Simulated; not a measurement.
A set of 12 reactions (ligand exchange), with CCSD(T)/CBS values in kJ/mol:

```
                                                                     reaction      ΔE
                                              `C[Si]O` + H–F → `C[Si]F` + H₂O   -33.3
`B[SiH]([SiH3])O[SiH3]` + `OC[SiH2]O` → `OC[SiH2]O[SiH3]` + `B[SiH](O)[SiH3]`    -5.1
           `F[CH]([SiH3])[SnH3]` + `CC(F)S` → `CC(F)S[SiH3]` + `F[CH2][SnH3]`   -60.6
                              `CBCS` + `[NH2][AlH2]` → `CB[NH][AlH2]` + CH₃SH   -93.2
                                  `CN[SiH2]C=O` + `BN` → `BN[SiH2]NC` + `C=O`   -70.8
                              `CC[CH2][AlH][F]` + H–F → `[F][AlH][F]` + `CCC`  -197.2
                                `CO[SiH](Cl)SC` + HI → `CO[SiH](Cl)I` + CH₃SH   -20.9
                              `[SiH3]OP` + `SC=[Se]` → `PSC=[Se]` + `O[SiH3]`   -20.6
                                      `CC(C)[Si]O` + H–F → `CC(C)[Si]F` + H₂O   -32.1
             `[NH]=[Ta]([OH])([F])[F]` + H–F → `[NH]=[Ta]([F])([F])[F]` + H₂O   -22.1
                         `BN(C)[SiH2]C` + `O[AsH2]` → `C[SiH2][AsH]O` + `BNC`    13.9
                `C[CH2][Al]([OH])[SH]` + CH₃OH → `C[CH2][Al]([SH])[O]C` + H₂O    -0.4
```

Gas-phase electronic energies from the program, PBE0-D4/def2-TZVP geometries. CCSD(T)/CBS is the MP2 limit (def2-TZVPP, def2-QZVPP) plus CCSD(T) − MP2 in def2-TZVPP, frozen cores. Small cases extrapolate CCSD(T) itself. Functionals use def2-TZVPP. B3LYP here is the variant with VWN-RPA as its local correlation; programs differ in this. def2 core potentials past Kr. For As, I, Se, Sn, Ta outer-core shells are correlated without core-valence functions, which leaves a few kJ/mol of doubt a bond. Scalar relativity is left out up to krypton. One conformer a species, not always the lowest. Close contacts that the SMILES don't draw, and that count in the energies: S···B 2.15 Å in `CBCS`; H···Al 1.95 Å in `CB[NH][AlH2]`.

Give the mean, mean absolute and largest difference (level minus CCSD(T)/CBS, kJ/mol) for: PBE0-D4, B3LYP-D4, ωB97M-V, B2PLYP, PBE, B3LYP, HF/def2-TZVPP, SCS-MP2/def2-TZVPP, CCSD/def2-TZVPP, CCSD(T)/def2-TZVPP, SCS-MP2/def2-QZVPP, HF/CBS(def2), MP2/CBS(def2), CCSD/CBS(def2). (Estimate.)

The program gave:
```tsv
level	mean	mean absolute	largest
PBE0-D4	0.4	4.4	-11.8
B3LYP-D4	-0.3	2.8	5.8
ωB97M-V	0.5	2.2	5.9
B2PLYP	-0.9	2.8	-9.6
PBE	0.2	6.3	-19.0
B3LYP	-1.6	5.1	-10.4
HF/def2-TZVPP	-4.1	10.2	24.4
SCS-MP2/def2-TZVPP	0.2	2.8	-7.4
CCSD/def2-TZVPP	0.6	2.6	8.6
CCSD(T)/def2-TZVPP	1.4	1.8	5.6
SCS-MP2/def2-QZVPP	-0.7	2.5	-7.8
HF/CBS(def2)	-4.7	11.5	26.5
MP2/CBS(def2)	-0.6	3.1	-6.9
CCSD/CBS(def2)	-0.7	1.8	4.4
```

The largest T1 diagnostic in the set is 0.019, for `[NH]=[Ta]([F])([F])[F]` (customary mark 0.02).

CCSD(T)/CBS is a level of theory with its own doubt, and the functionals carry their triple-zeta basis error, so these figures describe this set and don't rank the functionals.

Wall times of runs on species here (2 to 15 atoms): PBE0-D4/def2-TZVPP single point (41 runs), 0.15 to 7 s each on 2 to 4 threads, plus one NVIDIA H100 GPU for 3 of the runs; wB97M-V/def2-TZVPP single point (41 runs), 0.55 to 24 s each on 2 to 4 threads, plus one NVIDIA H100 GPU for 3 of the runs; PBE0-D4/def2-TZVP relaxation (41 runs), 0.76 s to 2.1 min each on 2 to 4 threads, plus one NVIDIA H100 GPU for 3 of the runs; PBE0-D4/def2-TZVP vibrational analysis (32 runs), 0.8 s to 6.5 min each on 2 to 4 threads, plus one NVIDIA H100 GPU for one of the runs. They ran on various AMD EPYC, Arm Neoverse and Intel Xeon processors (where recorded). Some hosts and some GPUs were shared, so the times are rough. The program was a development build.
